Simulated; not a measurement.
An input meant for Ag₃H₄⁻ (charge -1, singlet; with a point charge).

```yaml
crystal:
  periodic: [false, false, false]
  atoms:
    - {symbol: Ag, position_ang: [-2.191503, -1.508845, 0.850411]}
    - {symbol: Ag, position_ang: [2.173774, 1.550105, -0.823116]}
    - {symbol: Ag, position_ang: [0.038301, -0.084860, -0.055698]}
    - {symbol: H, position_ang: [0.579489, 0.958268, -1.319900]}
    - {symbol: H, position_ang: [3.659273, 2.205898, -0.547017]}
    - {symbol: H, position_ang: [-3.770504, -1.959769, 0.708429]}
    - {symbol: H, position_ang: [-0.488829, -1.160787, 1.186901]}
basis:
  gaussian: {orbitals: def2-TZVP, point_charges: [{charge: 2.00, position_ang: [7.866, -0.332, 0.059]}]}
total_charge: -1
magnetization: {spin_polarized: true, initial_magnetization: 1}
hamiltonian: {xc: {name: wB97}}
scf: {lower_state_search: off}
output: {forces: true}
```

```sh
$ dft run in.yaml --threads 4 --pin off --events-out ev --progress --plain --max-ram 3916MiB
```

It prints (some lines left out):

```
Error: a molecule whose nuclei and cores have a total charge of 61 cannot have a net charge of -1 together with 1 unpaired electrons
```

In this input the number of unpaired electrons doesn't fit the electron count. The input was rejected before any iteration.

Timing: the calculation behind this (7 atoms in its input) lasted 0.05 s of wall time on 4 threads of Arm Neoverse V2. The host was shared with other jobs. The program was a development build.
